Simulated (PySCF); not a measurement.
This PySCF input asks for the NMR shieldings of `C1(=C)[Si@](B)(OC(C)C)CO1`, C$_{6}$H$_{13}$BO$_{2}$Si; the geometry comes from GFN2-xTB.

```python
import basis_set_exchange as bse
import numpy as np
from pyscf import gto, dft
from pyscf.prop import nmr

atoms = """
B     0.798998   -1.758700   -1.911888
Si    0.865313   -0.795038   -0.225371
O    -0.523056   -0.453593    0.553623
C    -1.788902   -0.115164    0.036547
C    -1.716257    1.198992   -0.731957
C    -2.761426   -0.026414    1.207523
C     2.157961   -1.163969    1.159686
O     2.980818   -0.047291    0.789119
C     2.217325    0.575823   -0.165745
C     2.522234    1.733037   -0.736868
H    -0.116794   -1.629082   -2.629927
H     1.674379   -2.430221   -2.294188
H    -2.107519   -0.916913   -0.646160
H    -1.053302    1.094452   -1.587284
H    -2.704750    1.489285   -1.078120
H    -1.319297    1.976256   -0.084105
H    -2.471575    0.787365    1.867081
H    -3.771601    0.147885    0.848219
H    -2.743781   -0.953378    1.773752
H     1.829302   -1.048415    2.193826
H     2.739670   -2.082658    1.077855
H     1.882068    2.159014   -1.487828
H     3.405440    2.285712   -0.462430
"""
names = dict.fromkeys(["B", "Si", "O", "C", "H"], "pcSseg-1")
basis = {el: gto.basis.parse(bse.get_basis(n, elements=[el], fmt="nwchem")) for el, n in names.items()}
mol = gto.M(atom=atoms, basis=basis, charge=0, verbose=0)
mf = dft.RKS(mol, xc="PBE0")
mf.grids.level = 2
mf.grids.alignment = dft.numint.BLKSIZE   # the property module wants whole blocks of grid points
mf.conv_tol = 1e-9
mf.kernel()

calc = nmr.RKS(mf)   # GIAO
C = mf.mo_coeff
Co = C[:, mf.mo_occ > 0]
resp = mf.gen_response(singlet=True, hermi=2)
def vind(x):   # induced exchange potential for any number of trial vectors
    d = np.einsum("pi,xij,qj->xpq", C, 2 * x.reshape(-1, C.shape[1], Co.shape[1]), Co, optimize=True)
    return np.einsum("xpq,pi,qj->xij", resp(d - d.transpose(0, 2, 1)), C, Co, optimize=True).ravel()
mo1, _ = nmr.rhf.solve_mo1(calc, with_cphf=vind)
sigma = calc.kernel(mo1)
for i, s in enumerate(sigma):   # ppm
    w = np.linalg.eigvalsh((s + s.T) / 2)
    print("%2d %-2s iso %8.1f  s11 %8.1f  s22 %8.1f  s33 %8.1f" % (i, mol.atom_pure_symbol(i), w.mean(), *w))
```

Question: Give the expected output.

Answer: 
```
 0 B  iso     -5.4  s11   -112.8  s22    -54.8  s33    151.5
 1 Si iso    341.7  s11    275.9  s22    351.0  s33    398.2
 2 O  iso    250.2  s11    208.5  s22    245.7  s33    296.4
 3 C  iso    117.0  s11     88.4  s22    106.0  s33    156.7
 4 C  iso    157.5  s11    139.1  s22    150.0  s33    183.4
 5 C  iso    159.5  s11    140.9  s22    151.4  s33    186.3
 6 C  iso    115.4  s11     79.3  s22     97.3  s33    169.8
 7 O  iso    172.0  s11     43.9  s22    216.0  s33    256.0
 8 C  iso      5.6  s11    -79.4  s22     25.7  s33     70.4
 9 C  iso     86.6  s11    -15.0  s22    117.7  s33    157.2
10 H  iso     21.6  s11      8.8  s22     27.7  s33     28.4
11 H  iso     21.6  s11     10.1  s22     26.4  s33     28.3
12 H  iso     27.2  s11     24.0  s22     26.2  s33     31.3
13 H  iso     30.3  s11     27.0  s22     28.8  s33     35.0
14 H  iso     30.4  s11     26.2  s22     28.3  s33     36.9
15 H  iso     30.1  s11     27.8  s22     28.8  s33     33.8
16 H  iso     30.3  s11     27.3  s22     28.8  s33     34.7
17 H  iso     30.7  s11     26.6  s22     28.2  s33     37.2
18 H  iso     30.1  s11     26.2  s22     28.0  s33     36.1
19 H  iso     27.0  s11     24.1  s22     26.5  s33     30.5
20 H  iso     27.3  s11     24.3  s22     26.3  s33     31.4
21 H  iso     27.7  s11     25.3  s22     26.6  s33     31.1
22 H  iso     26.8  s11     23.8  s22     25.5  s33     31.2
```

These numbers come from an equivalent density-fitted implementation of the same equations, which agrees with the script to about 0.01 ppm for H and up to a few tenths of a ppm for heavy atoms, so last digits may differ.

Size and cost of the density-fitted run: 242 basis functions, 3.3 min wall time on 1 thread of an Intel Xeon, shared host; peak memory 1 GiB.
